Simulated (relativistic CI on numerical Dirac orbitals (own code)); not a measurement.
Am⁴⁵⁺: q coefficients

Calculated at this level of theory: Dirac-Coulomb-Breit CI, separate exchange-only KLI orbitals for each configuration, derivatives by finite differences, unscaled Slater integrals, QED left out (own radial code, finite nucleus).

Configuration list (outside the closed core [Ar] 3d10 4p6 4d10): 4s2 4f4, 4s2 4f3 5s, 4s2 4f3 5p, 4s2 4f2 5s2, 4s 4f5, 4f4 5s2. Levels of other configurations are missing.

With x = (α/α₀)² − 1 an excitation energy changes as ω = ω₀ + qx; K = 2q/ω₀ is the relative enhancement. Terms are leading LS components, so labels can repeat.

Lowest level 4s2 4f4 5I_4.

```csv
Level,ω₀ (cm⁻¹),q (cm⁻¹),K
4s2 4f4 3F_2,52393,-7220,-0.276
4s2 4f4 5I_5,105699,124700,2.36
4s2 4f4 5I_4,138091,113300,1.64
4s2 4f4 5I_6,145948,132700,1.82
4s2 4f4 5F_1,147881,121000,1.64
4s2 4f4 3P_0,155394,2461,0.0317
4s2 4f4 3K_7,156463,122100,1.56
4s2 4f4 3G_3,161499,119500,1.48
4s2 4f4 3M_8,162683,115500,1.42
4s2 4f4 5G_2,165758,119400,1.44
4s2 4f4 5G_3,171972,121100,1.41
4s2 4f4 3P_2,181188,127400,1.41
4s2 4f4 3G_5,199256,127100,1.28
4s2 4f4 3F_4,227670,135800,1.19
4s2 4f4 5I_6,241771,236600,1.96
4s2 4f4 5D_1,252232,128100,1.02
4s2 4f4 5G_4,261762,153500,1.17
4s2 4f4 5I_7,261962,248600,1.9
4s2 4f4 3H_6,273383,136600,0.999
4s2 4f4 3M_8,273536,246100,1.8
4s2 4f4 5G_5,281215,181800,1.29
4s2 4f4 3H_4,283614,241800,1.7
4s2 4f4 5D_2,284684,196700,1.38
```

At this charge energies of transitions that change n are usually good to better than 1 %, and those within a shell (Δn = 0) to a few per cent.
